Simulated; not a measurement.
Values are calculated unless marked as measured or tabulated.
All-electron atom: Pa10+ in [Hg] 6p1. Level of theory: Dirac Kohn-Sham, PBE, spin-unpolarised, spherical densities, finite nucleus; open shells fill j = l - 1/2 first; Fermi nuclear charge, rms radius 5.6995 fm (a radial shooting solver on a logarithmic mesh with Libxc functionals).

Unscreened Slater integrals over Kohn-Sham orbitals (eV). Large and small components are both included. Empty in this configuration: 6p3/2.

\begin{tabular}{lr}
integral & value \\ \hline
F0(6p1/2,6p1/2) & 16.641 \\
F0(6p1/2,6s1/2) & 17.180 \\
G1(6p1/2,6s1/2) & 11.919 \\
F0(6p1/2,5d5/2) & 19.504 \\
G3(6p1/2,5d5/2) & 2.7794 \\
F0(6p1/2,5d3/2) & 19.614 \\
G1(6p1/2,5d3/2) & 2.7770 \\
F0(6p1/2,6p3/2) & 15.899 \\
G2(6p1/2,6p3/2) & 8.3502 \\
F0(6s1/2,6s1/2) & 17.801 \\
F0(6s1/2,5d5/2) & 20.551 \\
G2(6s1/2,5d5/2) & 3.8814 \\
F0(6s1/2,5d3/2) & 20.679 \\
G2(6s1/2,5d3/2) & 3.5450 \\
F0(6s1/2,6p3/2) & 16.335 \\
G1(6s1/2,6p3/2) & 10.090 \\
F0(5d5/2,5d5/2) & 27.329 \\
F2(5d5/2,5d5/2) & 14.566 \\
F4(5d5/2,5d5/2) & 9.9539 \\
F0(5d5/2,5d3/2) & 27.704 \\
F2(5d5/2,5d3/2) & 14.743 \\
G2(5d5/2,5d3/2) & 14.701 \\
G4(5d5/2,5d3/2) & 10.049 \\
F0(5d5/2,6p3/2) & 18.214 \\
F2(5d5/2,6p3/2) & 6.7458 \\
G1(5d5/2,6p3/2) & 2.0048 \\
G3(5d5/2,6p3/2) & 1.9996 \\
F0(5d3/2,5d3/2) & 28.103 \\
F2(5d3/2,5d3/2) & 14.960 \\
F0(5d3/2,6p3/2) & 18.307 \\
F2(5d3/2,6p3/2) & 6.6010 \\
G1(5d3/2,6p3/2) & 1.8597 \\
G3(5d3/2,6p3/2) & 1.8872 \\
F0(6p3/2,6p3/2) & 15.290 \\
F2(6p3/2,6p3/2) & 8.4376 \\
\end{tabular}

The calculation behind this took 0.16 s (wall time) on one thread (processor not recorded).
